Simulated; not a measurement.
Trend from Fe3+ to Hs3+: ionisation energy by Delta-SCF between NIST ground configurations, and size. Method: scalar-relativistic Kohn-Sham, PBEsol, spin-polarised, spherical densities, finite nucleus; open shells are filled with parallel spins first (spin-orbit coupling, left out, can overturn this in heavy ions); Fermi nuclear charge, rms radius of each element as measured or else 0.836 A^(1/3) + 0.57 fm; computed with a radial shooting solver on a logarithmic mesh with Libxc functionals.

| species | configuration | configuration of the ion | IE (eV) | NIST (eV) | kind | -e(HOMO) (eV) | outermost | <r> outermost (bohr) | r at 0.001 e/bohr^3 (bohr) |
|---|---|---|---|---|---|---|---|---|---|
| Fe3+ | [Ar] 3d5 | [Ar] 3d4 | 55.031 | 54.91 | exp. | 45.156 (3d) | 3d | 0.976 | 2.71 |
| Ru3+ | [Kr] 4d5 | [Kr] 4d4 | 45.989 | 45 | theory | 38.867 (4d) | 4d | 1.43 | 3.19 |
| Os3+ | [Xe] 4f14 5d5 | [Xe] 4f14 5d4 | 42.936 | 41 | theory | 36.473 (5d) | 5d | 1.60 | 3.37 |
| Hs3+ | [Rn] 5f14 6d4 7s1 | [Rn] 5f14 6d4 | 39.134 | 37.7 | semi-emp. | 34.696 (7s) | 7s | 2.35 | 3.73 |

Reference values: NIST Atomic Spectra Database (exp. = measured, semi-emp. = semi-empirical, theory = theoretical value adopted there). Open shells are spherical and high-spin; term and fine-structure splittings are not resolved. Spin-orbit splitting is averaged out at the scalar-relativistic level.

Cost: 8 timed runs behind this took 0.16 to 0.48 s of wall time each (median 0.28 s), on one thread (processor not recorded).
